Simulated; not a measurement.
Input:

```yaml
crystal:
  periodic: [false, false, false]
  atoms:
    - { symbol: W, position_ang: [0.0, 0.0, 0.0] }
    - { symbol: O, position_ang: [0.0, 0.0, 2.29] }
    - { symbol: H, position_ang: [-0.9095, -0.2814, 2.6271] }
    - { symbol: H, position_ang: [1.72, 0.0, 0.0] }
    - { symbol: O, position_ang: [0.0, 1.94, 0.0] }
    - { symbol: H, position_ang: [-0.6343, 2.2771, -0.71] }
    - { symbol: O, position_ang: [-1.94, 0.0, 0.0] }
    - { symbol: H, position_ang: [-2.2771, -0.1263, 0.9437] }
    - { symbol: O, position_ang: [0.0, -1.94, 0.0] }
    - { symbol: H, position_ang: [0.3816, -2.2771, 0.8723] }
    - { symbol: O, position_ang: [0.0, 0.0, -1.94] }
    - { symbol: H, position_ang: [0.5278, 0.7924, -2.2771] }
    - { symbol: S, position_ang: [1.7875, 1.8621, 0.8577] }
    - { symbol: H, position_ang: [2.8002, 1.2341, 1.5926] }
    - { symbol: H, position_ang: [0.9172, 0.9554, 2.0687] }
basis:
  gaussian: { orbitals: def2-SVP }
hamiltonian:
  xc: hf
relax:
  f_tol: 0.15
  max_steps: 25
  restrain:
    - { distance: [0, 12], at: 2.42, k: 30.0 }
    - { distance: [14, 1], at: 1.01, k: 30.0 }
    - { distance: [0, 1], at: 3.14, k: 30.0 }
    - { distance: [14, 12], at: 2.6, k: 30.0 }
output:
  orbitals: {}
```

Run as:

```bash
$ dft run input.yaml --threads 4 --pin off --max-ram 5120MiB --backend cpu --events-out ev --progress --plain --runs-dir out
```

Hardware: 4 threads of Intel(R) Xeon(R) Platinum 8259CL CPU @ 2.50GHz (Skylake/Cascade Lake), on a shared host.

Roughly how long does this run take, and how much memory?

79 s, with a peak of 0.51 GiB, for 14 ionic steps.
